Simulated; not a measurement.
Reaction (substitution at a C–Zn bond): `C/C=[C](/F)[ZnH]` + `BO` → `BO/C(F)=C/C` + `[ZnH2]`

Gas-phase electronic energies from the program, PBE0-D4/def2-TZVP geometries. CBS: MP2 limit from def2 TZ/QZ plus the TZ coupled-cluster correction, frozen cores. This one scheme is used for every species. Double bonds are as drawn, so ΔE can hold a change between cis and trans. DFT in def2-TZVPP. Scalar relativity is left out up to krypton. Each species was taken in one conformer, which may not be the lowest.

`C/C=[C](/F)[ZnH]`:

```xyz
10

C    -0.662   -0.699   -0.980
C     0.572   -0.723   -0.147
C     0.874    0.204    0.756
F     2.045    0.043    1.444
Zn   -0.150    1.784    1.233
H    -1.271   -1.592   -0.816
H    -1.287    0.172   -0.760
H    -0.421   -0.670   -2.047
H     1.264   -1.552   -0.290
H    -0.963    3.033    1.608
```

`BO`:

Cartesian coordinates in Å:
```
B 0.344 -0.243 0.013
O -0.415 0.837 0.287
H 1.445 -0.260 0.478
H -0.084 -1.135 -0.669
H -1.290 0.801 -0.110
```

`BO/C(F)=C/C`:

Z-matrix (Å, degrees):
```
C
C 1 1.487
H 1 1.090 2 111.7
H 1 1.094 2 111.0 3 -120.7
H 1 1.094 2 110.9 3 120.7
C 2 1.322 1 124.7 3 0.1
H 2 1.083 1 119.7 3 -179.9
O 6 1.343 2 123.4 1 180.0
F 6 1.331 2 122.7 1 -0.0
B 8 1.358 6 127.2 2 -179.8
H 10 1.193 8 114.7 6 -180.0
H 10 1.192 8 121.5 6 0.0
```

`[ZnH2]`:

Cartesian coordinates in Å:
```
Zn 0.000 0.000 0.000
H 1.486 0.412 0.081
H -1.486 -0.412 -0.081
```

CCSD(T)/CBS gives +13.2 kcal/mol.

Q: Another level gave +13.6 kcal/mol. Which?
A. HF/def2-TZVPP
B. B2PLYP/def2-TZVPP
C. ωB97X-V/def2-TZVPP
D. MP2/def2-TZVPP

A: D. MP2/def2-TZVPP 13.6, ωB97X-V 10.1, HF/def2-TZVPP 7.5, B2PLYP 11.6 kcal/mol.

Largest T1 diagnostic among the species: 0.016.

From PBE to PBE0 (25 % exact exchange), in def2-TZVPP and without D4, ΔE moves by −0.7 kcal/mol. In def2-TZVPP, CCSD(T) changes the Hartree–Fock value by +4.6 kcal/mol (the triples alone add +0.5 kcal/mol) and MP2 changes it by +6.1 kcal/mol.

CCSD(T)/CBS has its own doubt, a few kJ/mol, so smaller differences from it don't rank the levels.

Wall times of runs on species here (3 to 12 atoms): PBE0-D4/def2-TZVPP single point (4 runs), 0.65 to 3.7 s each; wB97X-V/def2-TZVPP single point (4 runs), 1.9 to 9.5 s each; PBE0-D4/def2-TZVP vibrational analysis (3 runs), 9 to 86 s each; PBE0-D4/def2-TZVP relaxation (4 runs), 3.4 to 31 s each; CCSD(T)/def2-TZVPP single point (2 runs), 2.5 s to 4.3 min each. They ran on 2 to 4 threads of Arm Neoverse V1 (where recorded). Some hosts were shared, so the times are rough. The program was a development build.
